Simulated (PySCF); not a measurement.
**J couplings in C₅H₁₀Ge**

Geometry (Å), atoms numbered from 1 in this order:
```xyz
16

C     3.134    0.236    0.232
C     1.918    0.272   -0.323
Ge    0.288   -0.092    0.655
C    -1.287    1.090    0.433
C    -2.155   -0.181    0.269
C    -1.109   -1.239   -0.155
H     4.044    0.447   -0.342
H     3.279   -0.009    1.290
H     1.832    0.524   -1.388
H     0.657   -0.429    2.117
H    -1.199    1.654   -0.510
H    -1.585    1.789    1.227
H    -3.006   -0.070   -0.426
H    -2.584   -0.460    1.246
H    -0.973   -1.266   -1.248
H    -1.278   -2.266    0.198
```

Method: B3LYP/pcJ-1 (pcSseg-1 on Ge) (without the spin–dipole term)//PBE0-D3(BJ)/def2-SVP, PySCF 2.14; isolated molecule, single conformer, non-relativistic. Couplings are averaged over pairs made equivalent by symmetry, fast rotation or ring inversion, so a value needn't be that of the named pair in this geometry, while other rotamers aren't included; one pair stands for each set, and the list holds a selection of those of at least 1.5 Hz over up to four bonds.

Isotopes: $^{13}$C, $^{1}$H.

```
    pair  bonds  J (Hz)
  C1, C2      1    68.1
  C1, H7      1       ?
  C1, H8      1   167.9
  C2, H9      1   159.3
  C4, C5      1       ?
 C4, H11      1   137.2
 C4, H12      1       ?
 C5, H13      1       ?
 C5, H14      1   133.6
  C1, H9      2       ?
 C2, H10      2    13.4
 C4, H10      2     4.6
 C4, H13      2    -1.8
 C4, H14      2    -3.5
 C5, H12      2    -1.6
  H7, H8      2     3.5
  C1, C4      3     2.1
  C2, C5      3     3.2
  H7, H9      3    14.6
  H8, H9      3       ?
 H9, H10      3       ?
H10, H11      3     4.2
H11, H13      3    11.2
H12, H14      3    10.2
 C2, H13      4       ?
H12, H16      4     4.6
```

Estimate the withheld couplings, with signs.

Results:


- $^{1}J$(C1,H7) = 166.1 Hz (bond length 1.096 Å, sp2 carbon)
- $^{1}J$(C4,C5) = 31.3 Hz (bond length 1.548 Å)
- $^{1}J$(C4,H12) = 147.6 Hz (bond length 1.099 Å, sp3 carbon)
- $^{1}J$(C5,H13) = 139.6 Hz (bond length 1.104 Å, sp3 carbon)
- $^{2}J$(C1,H9) = -4.2 Hz (angle at C2 119°)
- $^{3}J$(H8,H9) = 21.5 Hz (dihedral angle 180°)
- $^{3}J$(H9,H10) = 8.0 Hz (dihedral angle 180°)
- $^{4}J$(C2,H13) = 5.0 Hz

Relativistic effects of the heavier atoms present are left out.

The PySCF run behind this (16 atoms in its input) needed 72 s of wall time on one thread of Arm Neoverse V1, with a peak memory of 1.2 GiB. The host was shared, so the time is rough.
